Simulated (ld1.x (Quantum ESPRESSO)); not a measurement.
Pa: one change to a TM potential, before and after

protactinium (Pa), norm-conserving Troullier–Martins (Kleinman–Bylander form), made with ld1.x (Quantum ESPRESSO) 7.5 (PBE, scalar-relativistic). Core [Rn], reference 5f2 6d1 7s1.75 7p0.25. Waves: 7p (bound): rc 3.15 bohr; 6d (bound): rc 2.85 bohr; 5f (bound): rc 1.25 bohr; 7s (bound): rc 3.35 bohr. Local part: the s channel. Core correction: none.

All-electron outer shells of the reference configuration (PBE, scalar-relativistic, ld1.x):

```csv
shell,level (eV),outermost node (bohr),outermost maximum (bohr)
6s,-46.03,0.80,1.39
6p,-22.75,0.91,1.65
7s,-4.38,1.79,3.54
5f,-2.69,0.45,1.11
6d,-2.64,1.10,2.46
7p,-1.34,2.27,5.02
```

Change: core correction a·sin(br)/r model core inside 1.48 bohr.

Cutoffs: the cutoffs (Ry, on a coarse ladder) from which the occupation-weighted sum of valence levels, in a spherical-Bessel basis at the reference potential, stays within 10 and 1 mRy of its value at 400 Ry; they do not see the model core or the augmentation charge, which bear on the density cutoff. Errors are all-electron minus pseudo energies relative to the spin-unpolarised reference configuration.

**Question.** What does the change do?

**Answer.** The potential gets neither clearly harder nor softer (110 Ry and 140 Ry → 110 Ry and 140 Ry); both files keep a bound ghost (p); the number of tests with a reliable result goes from 7 to 6; of the 6 tests that both files solve, the error grows in 4 and shrinks in 2 by more than 15 % and 0.3 meV (median size 17.9 → 22.9 meV). A model core, the more so a compact one, raises the density cutoff, which this test does not measure.

```tsv
quantity	base	changed
cutoff, loose	110 Ry	110 Ry
cutoff, tight	140 Ry	140 Ry
bound ghosts	p	p
tests with a reliable result	7 of 7	6 of 7
error for 5f2 6d1 7s2 7p0, meV [ΔE -0.75 eV]	+0.7	-0.2
error for 5f2 6d1 7s1 7p0, meV [ΔE 5.83 eV]	+4.5	-8.6
error for 5f2 6d0 7s2 7p0, meV [ΔE 4.63 eV]	+31	-37
error for 5f3 6d1 7s0 7p0, meV [ΔE 7.92 eV]	-387	-669
error for 5f2 6d1 7s0 7p2, meV [ΔE 5.60 eV]	+49	-39
error for 5f2 6d1 7s1.5 7p0, meV [ΔE 1.92 eV]	-0.2	-1.5
s: phases at 3.65 bohr within 0.05 rad from the reference energy up to (Ry; the scan ends near 5)	1.3	1.3
p: phases at 3.65 bohr within 0.05 rad from the reference energy up to (Ry; the scan ends near 5)	0.2	0.2
d: phases at 3.65 bohr within 0.05 rad from the reference energy up to (Ry; the scan ends near 5)	1.1	1.1
f: phases at 3.65 bohr within 0.05 rad from the reference energy up to (Ry; the scan ends near 5)	0.3	0.3
```

 A true bound ghost makes a file unfit for plane-wave use even where its test errors are small: the radial tests pick states by their node count and pass the ghost by.

Of two timed runs behind this, the shorter took 3.2 s of wall time and the longer 4.8 s, on one thread (processor not recorded).
